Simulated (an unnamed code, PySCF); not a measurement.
trans-dichloroethylene (C₂H₂Cl₂), SMILES Cl/C=C/Cl. Atoms are numbered in the order given.

```xyz
6

Cl    -0.0520     2.1576     0.0000
C      0.4454     0.4980     0.0000
C     -0.4454    -0.4980     0.0000
Cl     0.0520    -2.1576     0.0000
H      1.5254     0.3431     0.0000
H     -1.5254    -0.3431     0.0000
```
Charge 0, spin multiplicity 1.

Geometry: TPSSh-D3(BJ)/def2-SVP.

Two levels are set side by side: PBE-D3(BJ)/def2-SVP (unnamed code) and TPSSh-D3(BJ)/def2-SVP (PySCF). Each level has its own optimised geometry; the coordinates shown are those of the second. Frequencies come from the Hessian of PySCF at each geometry. Differences are taken from unrounded values.

```tsv
quantity	TPSSh-D3(BJ)	PBE-D3(BJ)	PBE-D3(BJ) minus TPSSh-D3(BJ)
mean bond length (Å)	1.397	1.402	0.005
bond Cl1–C2 (Å)	1.732	1.732	-0.001
bond C2–C3 (Å)	1.336	1.345	0.009
bond C3–Cl4 (Å)	1.732	1.732	-0.001
bond C2–H5 (Å)	1.091	1.100	0.009
bond C3–H6 (Å)	1.091	1.100	0.009
highest harmonic wavenumber (cm⁻¹)	3229	3148	-81
mean harmonic wavenumber (cm⁻¹)	1229	1196	-33
zero-point energy (kcal/mol)	21.09	20.52	-0.57
```

Exact exchange shortens and stiffens bonds; PBE has none. Differences between two approximate levels are no errors against the true value.
